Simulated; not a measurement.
The gradient vanishes at this geometry of SiH5 (point group D5h).

```xyz
6

Si     0.0000     0.0000     0.0000
H      1.6810     0.0000     0.0000
H      0.5195     1.5988     0.0000
H     -1.3600     0.9881     0.0000
H     -1.3600    -0.9881     0.0000
H      0.5195    -1.5988     0.0000
```
Charge 0, spin multiplicity 2.

A frequency calculation with frozen-core CCSD(T)/6-31G, unrestricted follows. What does it show?

Saddle of order 5, 1568i, 1568i, 1085i, 1085i cm⁻¹. Modes (cm⁻¹): 1568i, 1568i, 1085i, 1085i, 335i, 532, 532, 1258, 1258, 1387, 1387, 1513. The lowest imaginary mode moves mainly H2, H3, H6. Stepping along it and relaxing lowers the energy by 109.1 kcal/mol: the bonds are kept, in a shape that is distorted square pyramidal (that point against this one: H–Si 1.51/1.56/1.64 against 1.68 Å; sorted bond angles differing by up to 38°, perhaps another electronic state), and the point group is then Cs (first-order saddle, 686i cm⁻¹). Further pushes lead 24.1 kcal/mol lower still, to a shallow minimum of a very loose contact (lowest mode 38 cm⁻¹) (separated H4Si + H (closest contact H···H 3.9 Å), [H].[SiH4]; C3v). At the final point <S²> of the reference = 0.75. At the first point: <S²> of the reference determinant is 1.96 against 0.75 for a pure state, so the energy is that of a mixture of spin states. At the end point: Which piece holds the spin is not read from the run. At the end point: Distances between the pieces and their soft modes are only loosely converged.
